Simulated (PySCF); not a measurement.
One change to the structure, seen by NMR

Starting compound: SMILES CCc1nocc1O[SiH3], C5H9NO2Si.

¹H NMR (500 MHz, computed): δ 8.19 (s, 1H), 5.13 (s, 3H), 2.92 (q, 2H), 1.39 (t, 3H). ¹³C{¹H} NMR (computed): δ 161.8 (C), 148.1 (C), 146.3 (CH), 22.4 (CH2), 14.8 (CH3).

- coordinates at the GFN2-xTB level
- σ from GIAO-PBE0/pcSseg-1
- code: PySCF 2.14.0 with density-fitted response routines
- one averaged value for each set of equivalent atoms, no solvent, non-relativistic, one computed conformer

δ = σ(ref) − σ, references computed at the same level: ¹H and ¹³C against TMS. Where no couplings were computed, multiplicities follow the n + 1 count of equivalent neighbours, and m marks all less simple cases (inequivalent or close neighbours, rings, F or P nearby). Shifts are as computed. Against solution values, carbons near 30 ppm lie about +3 ppm off and those near 130 ppm about +5 ppm. Of 1309 compounds with measured shifts, 239 miss one by over three times the rms of a fit or turn the order of signals round; such compounds aren't used in these exercises.

Problem. What are the spectra after this edit: O inserted into a C-C bond, giving `COCc1nocc1O[SiH3]`?

Solution. ¹H NMR (500 MHz, computed): δ 8.28 (s, 1H), 5.13 (s, 3H), 4.73 (s, 2H), 3.78 (s, 3H). ¹³C{¹H} NMR (computed): δ 158.4 (C), 147.6 (C), 145.7 (CH), 64.0 (CH2), 59.5 (CH3).

Problem. What are the spectra after this edit: C replaced by Si, giving `[SiH3]Cc1nocc1O[SiH3]`?

Solution. ¹H NMR (500 MHz, computed): δ 8.18 (s, 1H), 5.13 (s, 3H), 4.02 (t, 3H), 2.46 (q, 2H). ¹³C{¹H} NMR (computed): δ 159.1 (C), 147.1 (C), 146.3 (CH), 7.5 (CH2).

Problem. What are the spectra after this edit: C replaced by Si, giving `C[SiH2]c1nocc1O[SiH3]`?

Solution. ¹H NMR (500 MHz, computed): δ 8.33 (s, 1H), 5.12 (s, 3H), 4.84 (q, 2H), 0.59 (t, 3H). ¹³C{¹H} NMR (computed): δ 155.5 (C), 153.9 (C), 145.2 (CH), -9.6 (CH3).

Problem. What are the spectra after this edit: O inserted into a C-C bond, giving `CCOc1nocc1O[SiH3]`?

Solution. ¹H NMR (500 MHz, computed): δ 8.06 (s, 1H), 5.20 (s, 3H), 4.65 (q, 2H), 1.59 (t, 3H). ¹³C{¹H} NMR (computed): δ 169.4 (C), 150.3 (CH), 137.5 (C), 67.5 (CH2), 14.8 (CH3).

Time and hardware: 5 timed runs behind this (PBE0/pcSseg-1 NMR shielding; inputs of 18 to 19 atoms) took 73 s to 1.7 min of wall time each (median 79 s), on one thread of Arm Neoverse N1. The hosts were shared, so the times are rough.
